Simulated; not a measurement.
Reactions of AsH4NO, SMILES `N[AsH]O`.

Gas-phase electronic energies from the program, PBE0-D4/def2-TZVP geometries. CCSD(T)/CBS adds triple-zeta CCSD(T) − MP2 to the extrapolated MP2 energy (def2 sets, frozen cores). This one scheme is used for every species, atoms too. Functionals use def2-TZVPP. No spin–orbit coupling; open shells (•) take unrestricted orbitals. Spin–orbit coupling would lower the free atoms: a little for O. Elements past krypton have def2 core potentials. Bonds to As, Ge, Te are less sure, by a few kJ/mol each and by 10 to 20 or more in all where they break to atoms, as the def2 sets lack core-valence functions. Scalar relativity is left out up to krypton. Each species was taken in one conformer, which may not be the lowest.

| reaction | CCSD(T)/CBS(def2) (eV) |
| --- | --- |
| `N[AsH]O` → As• + 4 H• + N• + O• | 22.36 |
| `N[AsH]O` + GeH₄ → `O[AsH][GeH3]` + NH₃ | ? |
| `N[AsH]O` + H₂O → `O[AsH]O` + NH₃ | -0.09 |
| `N[AsH]O` + BH₃ → `B[AsH]N` + H₂O | ? |
| `N[AsH]O` + `C[SiH3]` → `C[SiH2][AsH]O` + NH₃ | ? |
| `N[AsH]O` + H₂Te → `N[AsH][TeH]` + H₂O | -0.64 |
| `N[AsH]O` + `CC` → `CC[AsH]N` + H₂O | 0.26 |
| `N[AsH]O` + SiH₄ → `O[AsH][SiH3]` + NH₃ | -0.21 |
| `N[AsH]O` + H₂ → `O[AsH2]` + NH₃ | -0.18 |
| `N[AsH]O` + H₂S → `N[AsH]S` + H₂O | -0.26 |

Q: Fill in the missing values. (An estimate is asked.)

A: Computed: `N[AsH]O` + GeH₄ → `O[AsH][GeH3]` + NH₃: -0.32 eV; `N[AsH]O` + BH₃ → `B[AsH]N` + H₂O: -0.20 eV; `N[AsH]O` + `C[SiH3]` → `C[SiH2][AsH]O` + NH₃: -0.27 eV.

Largest T1 diagnostic: 0.014, for `B[AsH]N`.

Wall-clock times of runs on species here (2 to 12 atoms): PBE0-D4/def2-TZVPP single point (20 runs), 0.05 to 3.9 s each; PBE0-D4/def2-TZVP relaxation (20 runs), 0.15 to 47 s each; CCSD(T)/def2-TZVPP single point (20 runs), 0.1 s to 4.3 min each; PBE0-D4/def2-TZVP vibrational analysis (18 runs), 0.15 s to 2.2 min each. They ran on 2 to 4 threads of various AMD EPYC and Arm Neoverse processors (where recorded). Some hosts were shared, and the program was a development build.
